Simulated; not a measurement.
Reactions of `[OH][GeH2][GeH2][F]`.

Gas-phase electronic energies from the program, PBE0-D4/def2-TZVP geometries. CCSD(T)/CBS adds triple-zeta CCSD(T) − MP2 to the extrapolated MP2 energy (def2 sets, frozen cores). This one scheme is used for every species, atoms too. Functionals use def2-TZVPP. No spin–orbit coupling; open shells (•) take unrestricted orbitals. Spin–orbit coupling would lower the free atoms: a little for F, O; clearly for Ge. For Ge outer-core shells are correlated without core-valence functions, so the limit isn't a true one: a few kJ/mol of doubt a bond, and 10 to 20 or more in all where bonds break to atoms. Scalar relativity is left out up to krypton. One conformer a species, not always the lowest.

```csv
reaction,HF/CBS(def2) (kJ/mol),CCSD/CBS(def2) (kJ/mol),PBE-D4 (kJ/mol),MP2/CBS(def2) (kJ/mol),CCSD(T)/CBS(def2) (kJ/mol)
`[OH][GeH2][GeH2][F]` + `C1=CC1` → `[F][GeH2][C]1=CC1` + `[OH][GeH3]`,0,6,18,1,6
`[OH][GeH2][GeH2][F]` + H₂ → `[OH][GeH2][GeH3]` + H–F,33,21,29,25,22
`[OH][GeH2][GeH2][F]` → `[F][GeH2]`• + `[OH][GeH2]`•,211,305,279,314,310
`[OH][GeH2][GeH2][F]` + HCl → `[F][GeH2][Cl]` + `[OH][GeH3]`,-78,-56,-46,-59,-55
`[OH][GeH2][GeH2][F]` → `[GeH2]` + `[OH][GeH2][F]`,134,162,174,179,166
`[OH][GeH2][GeH2][F]` + H₂O → `[OH][GeH2][OH]` + `[F][GeH3]`,-40,-17,-5,-19,-16
`[OH][GeH2][GeH2][F]` + CH₃OH → `C[O][GeH2][OH]` + `[F][GeH3]`,-35,-18,-3,-22,-18
`[OH][GeH2][GeH2][F]` + `SS` → `[OH][GeH2][S]S` + `[F][GeH3]`,-38,-36,-32,-45,-38
`[OH][GeH2][GeH2][F]` → `[F][GeH3]` + `[OH][GeH]`,103,118,119,129,120
`[OH][GeH2][GeH2][F]` → F• + 2 Ge• + 5 H• + O•,1894,2684,2706,2750,2724
```

Largest T1 diagnostic: 0.016, for `[OH][GeH]`.

Wall-clock times of runs on species here (2 to 10 atoms): PBE-D4/def2-TZVPP single point (21 runs), 0.1 to 3.7 s each; PBE0-D4/def2-TZVPP single point (21 runs), 0.05 to 4.8 s each; PBE0-D4/def2-TZVP relaxation (21 runs), 0.15 s to 2.1 min each; PBE0-D4/def2-TZVP vibrational analysis (20 runs), 0.15 s to 3.6 min each. They ran on 2 to 4 threads of various AMD EPYC, Arm Neoverse and Intel Xeon processors (where recorded). Some hosts were shared, and the program was a development build.
